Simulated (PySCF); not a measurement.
Method: B3LYP-D3(BJ)/def2-SVPD // PBE0-D3(BJ)/def2-SVP run with PySCF. Gas-phase values, no solvent. B3LYP has the VWN-RPA correlation part, as in Gaussian. 

Reference species: NB11H12 (neutral, multiplicity 1).

```json
{
 "HOMO": "-8.87 eV",
 "dipole_moment": "4.45 D",
 "LUMO": "-1.08 eV",
 "HOMO–LUMO gap": "7.79 eV"
}
```

After one change: the HOMO rises by 0.51 eV; the dipole moment drops by 0.52 D; the LUMO decreases by 1.11 eV; the HOMO–LUMO gap falls by 1.62 eV.

**Question.** Name the change that produced these shifts. The new species is one of these.
(A) ortho-P2B10H10
(B) TeB11H11
(C) ortho-As2B10H10
(D) SeB11H11

**Answer.** C, ortho-As2B10H10
